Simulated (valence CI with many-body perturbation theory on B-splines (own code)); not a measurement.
Values are calculated unless marked as measured or tabulated.
# Sensitivity of CI+MBPT for Ds70+

Method: relativistic CI+MBPT: four valence electrons over a frozen Dirac-Fock core [Kr], radial functions for each j: 6 s, 6 p, 5 d, 5 f, 1 g, with the one-electron correlation potential Σ1, the two-electron term Σ2, the three-electron term Σ3, Breit, model QED; selected CI, second order for the rest, scaled by the run's own slope (own B-spline code, finite nucleus).

No measured spectrum was set against this ion. As an estimate, large intervals hold to a few tenths of a per cent, small ones and those within an open d or f shell to about a per cent. The list stops below the first excitations out of the core. Only levels of the ground parity were solved; by the run's estimate the other parity begins above the list, which can be wrong where configurations are misplaced.

The reference run has the lowest level (4d3/2^4) J=0 and an ionisation energy of 5303.10 eV. Its largest variational space holds 7070 state functions.

Levels are named by their leading jj configuration (3d3/2^4 stands for four electrons in 3d with j = 3/2), which in mixed levels can hold well under half, so a name can repeat and another be missing.

Changed runs:
A. highest l in the core sums 6 → 5
B. natural orbitals for correlation on → off
C. hole-hole ladder in Σ2 on → off
D. highest l in the core sums 6 → 1 (bad on purpose)

Excitation energies of the reference run in cm⁻¹, and shifts in cm⁻¹:

```json
{"Level": "(4d3/2^3 4d5/2) J=1", "Reference": "1116730", "A": "+13", "B": "-536", "C": "-2706", "D": "+602"}
{"Level": "(4d3/2^3 4d5/2) J=4", "Reference": "1185630", "A": "+27", "B": "-363", "C": "-3803", "D": "+5358"}
{"Level": "(4d3/2^3 4d5/2) J=2", "Reference": "1208460", "A": "+13", "B": "-110", "C": "-1783", "D": "+2990"}
{"Level": "(4d3/2^3 4d5/2) J=3", "Reference": "1223500", "A": "+13", "B": "-116", "C": "-2548", "D": "+4746"}
{"Level": "Ionisation energy (eV)", "Reference": "5303.10", "A": "+0.06", "B": "-0.21", "C": "-0.62", "D": "-1.70"}
```

Time and hardware: 5 timed runs behind this took 9.4 to 24 s of wall time each (median 23 s), on one thread of Intel Xeon 6975P-C (Granite Rapids). The hosts were shared, so the times are rough.
